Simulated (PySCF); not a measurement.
B(Me)(Et)(OH) (C₃H₉BO), SMILES CCB(C)O.

Coordinates come from a B3LYP-D3(BJ)/def2-SVP optimisation. Other conformers were not sampled.

Two levels are set side by side: PBE/def2-TZVP (PySCF) and ωB97X/def2-TZVP (PySCF). Same geometry, gas phase. Differences are taken from unrounded values.

| quantity | ωB97X | PBE | PBE minus ωB97X |
|---|---|---|---|
| orbital gap (eV) | 13.09 | 6.25 | -6.84 |
| highest occupied level (eV) | -10.51 | -6.66 | 3.85 |
| lowest empty level (eV) | 2.59 | -0.40 | -2.99 |
| dipole moment (D) | 1.39 | 1.31 | -0.08 |
| mean polarisability (bohr³) | 54.2 | 57.0 | 2.8 |

PBE's occupied levels lie high since its potential decays too fast outside the molecule; exact exchange lowers them and widens the gap. Loosely held outer electrons make PBE densities more polarisable. Differences between two approximate levels are no errors against the true value.

Rough cost on one machine, each run with all the roots and properties that it gave: ωB97X against PBE within a factor of 2.
